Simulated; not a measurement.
Cm74+, configuration [Ar] 3d4.

Calculated with a radial shooting solver on a logarithmic mesh with Libxc functionals: Dirac Kohn-Sham, BLYP, spin-unpolarised, spherical densities, finite nucleus; open shells fill j = l - 1/2 first; Fermi nuclear charge, rms radius 5.8153 fm.

Energy parts (hartree):
total: -25118.4868
kinetic: 32781.1462
electron-nucleus: -60381.9821
Hartree: 2775.9946
exchange-correlation: -293.6455

Orbitals (lengths in bohr, moments of r in powers of bohr; r(90%) holds 90 % of the orbital's charge):
orbital  occ.  eigenvalue (hartree)  r(90%)
1s1/2       2             -4938.067  0.0238
2s1/2       2             -1110.691  0.0835
2p1/2       2             -1082.876  0.0720
2p3/2       4             -906.8145  0.0859
3s1/2       2             -423.2955   0.195
3p1/2       2             -411.9068   0.186
3p3/2       4             -366.4931   0.209
3d3/2       4             -350.6094   0.184
3d5/2       0             -341.1825   0.190
4s1/2       0             -218.7008   0.364
4p1/2       0             -213.6860   0.358
4p3/2       0             -196.7335   0.391

The highest occupied level is 3d3/2 at -9540.6 eV. The electron density at the nucleus is 8.6e+06 e/bohr^3. For comparison, the ionisation energy in NIST's Atomic Spectra Database is 9630 eV (theoretical). In exact Kohn-Sham theory the highest level is minus the ionisation energy, but local and semilocal functionals leave it too shallow, through self-interaction and a potential that decays too fast; potentials with the right tail come closer. Summed over all electrons, <r^2> = 0.2590 bohr^2, which gives a Langevin (diamagnetic) susceptibility term of -0.205 x 10^-6 cm^3/mol. The density falls to 0.001 e/bohr^3 at r = 0.46 bohr.

Beside tabulated values, note that spin-unpolarised runs miss the spin-polarisation part of the exchange energy of open shells.

Run time: the run behind this took 0.1 s of wall time on one thread (processor not recorded).
